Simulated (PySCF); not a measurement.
Some computed properties have been withheld. Give your best values.

Compound: C3H10Ge.
Z-matrix (Å and degrees, PBE0-D3(BJ)/def2-TZVP geometry), rows numbered from 1:
```
C 
Ge  1  1.9567
C   2  1.9567  1  109.86
C   2  1.9562  1  109.90  3  -121.05
H   1  1.0911  2  110.73  3   -60.02
H   1  1.0918  2  110.15  3    59.88
H   1  1.0912  2  110.68  3   179.72
H   2  1.5477  1  109.05  3   119.41
H   3  1.0911  2  110.76  1   179.84
H   3  1.0918  2  110.25  1   -60.14
H   3  1.0913  2  110.56  1    59.71
H   4  1.0920  2  110.16  1    60.43
H   4  1.0912  2  110.85  1   -59.47
H   4  1.0913  2  110.72  1  -179.76
```

```tsv
property	level	value
point group	PBE0-D3(BJ)/def2-TZVP	?
rotational constants A, B, C	PBE0-D3(BJ)/def2-TZVP	?
dipole moment	B97-2/pcSseg-2	?
HOMO energy	B97-2/pcSseg-2	-8.02 eV
LUMO energy	B97-2/pcSseg-2	?
13C chemical shifts (computed TMS as zero) by class	GIAO B97-2/pcSseg-2	?
1H chemical shifts (computed TMS as zero) by class	GIAO B97-2/pcSseg-2	?
isotropic shieldings of nuclei other than C and H, by class	GIAO B97-2/pcSseg-2	?
```

Electronic properties: PySCF, gas phase, density fitting. Isolated species at its PBE0-D3(BJ)/def2-TZVP geometry, gas phase. The calculation is non-relativistic and has no spin–orbit coupling, an omission that weighs most on germanium. Atoms bound to Ge lack the heavy atom's spin–orbit term in their shielding, so their NMR values are less reliable. NMR classes are plain means over equivalent atoms (diastereotopic ones count apart unless rotation or inversion swaps them), as if these changed places fast; in this geometry the members of some classes differ.

(1) The 1H chemical shifts (computed TMS as zero) by class?

(2) Give the isotropic shieldings of nuclei other than C and H, by class.

(3) The 13C chemical shifts (computed TMS as zero) by class?

(4) Give the LUMO energy.

(5) Give the dipole moment.

(6) What are the rotational constants A, B, C?

(7) What is the point group?

## Answers

(1) 4.39 (H8), 0.15 (H5/H6/H7/H9/H10/H11/H12/H13/H14) ppm.

(2) 1386 (Ge2) ppm.

(3) -1.8 (C1/C3/C4) ppm.

(4) 0.55 eV.

(5) 0.52 D.

(6) 4.756, 4.755, 2.926 GHz.

(7) C3v.

The rotational constants are those of an oblate symmetric top; the small spread among constants that symmetry makes equal is optimisation noise. In atomic units the dipole is 0.21 e·bohr (1 au = 2.5417 D). A dipole of 0.52 D is allowed in C3v, and pure rotational transitions are dipole-allowed. With B = h/(8π²I), that is 505.379 GHz u Å² over I, the principal moments of inertia are 106.3, 106.3 and 172.7 u Å² (most abundant isotopes); the inertial defect Ic − Ia − Ib is -39.9 u Å² (zero for a rigid planar frame, negative otherwise).

For the geometry optimisation (PBE0-D3(BJ)/def2-TZVP), hardware: one thread of an Intel Xeon Platinum 8488C, no GPU, on a shared host. Cost: 2.1 min of wall time, 0.99 GiB resident at most.
